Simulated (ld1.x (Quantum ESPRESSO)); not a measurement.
## Building the ultrasoft potential for magnesium (Mg) (PBE, non-relativistic).

```json
{
  "Element": "Mg (Z = 12)",
  "Generator": "ld1.x (Quantum ESPRESSO) 7.5",
  "Type": "ultrasoft",
  "Functional": "PBE",
  "Relativity": "non-relativistic",
  "Frozen core": "[He]",
  "Valence charge": "10",
  "Reference configuration": "2s2 2p6 3s1.5 3p0.5",
  "Partial waves": "2s (bound): rcut 0.95, rcutus 1.05 bohr; 3s (bound): rcut 0.95, rcutus 1.05 bohr; 2p (bound): rcut 1.05, rcutus 1.40 bohr; 3p (bound): rcut 1.05, rcutus 1.40 bohr; 3d channel at 0.45 Ry: rcut 0.95, rcutus 1.30 bohr",
  "Local potential": "all-electron potential smoothed inside 1.30 bohr (lloc = -1)",
  "Core correction": "none",
  "Augmentation charge": "PSQ, inside the norm-conserving radii"
}
```

All-electron outer shells of the reference configuration (PBE, non-relativistic, ld1.x):

```json
{"shell": "1s", "level (eV)": "-1258.28", "outermost node (bohr)": "–", "outermost maximum (bohr)": "0.09"}
{"shell": "2s", "level (eV)": "-80.62", "outermost node (bohr)": "0.18", "outermost maximum (bohr)": "0.55"}
{"shell": "2p", "level (eV)": "-47.72", "outermost node (bohr)": "–", "outermost maximum (bohr)": "0.48"}
{"shell": "3s", "level (eV)": "-5.21", "outermost node (bohr)": "0.90", "outermost maximum (bohr)": "2.53"}
{"shell": "3p", "level (eV)": "-1.73", "outermost node (bohr)": "0.95", "outermost maximum (bohr)": "3.41"}
```

Results:

```
Cutoffs needed                            : 55 Ry and 90 Ry (the cutoffs (Ry, on a coarse ladder) from which the occupation-weighted sum of valence levels, in a spherical-Bessel basis at the reference potential, stays within 10 and 1 mRy of its value at 400 Ry)
Ghost test                                : no extra level below or beside the all-electron valence levels (s, p, d, f tested) (spherical-Bessel basis up to 400 Ry, 20 bohr box)
Configuration tests                       : test run stopped at test 4 of 7 (negative rho), 2 before it not solved; not counted: 2s2 2p6 3s2 3p0 (pseudo-atom not self-consistent, printed error -1152 eV); 2s2 2p6 3s1 3p0 (solver errors, printed error -1184 eV)
Lowest eigenvalue of the overlap operator : 0.12 (p channel)
Density cutoff estimated by the generator : 396 Ry
```

Generation and tests took about 2 s on one core of a shared server CPU.
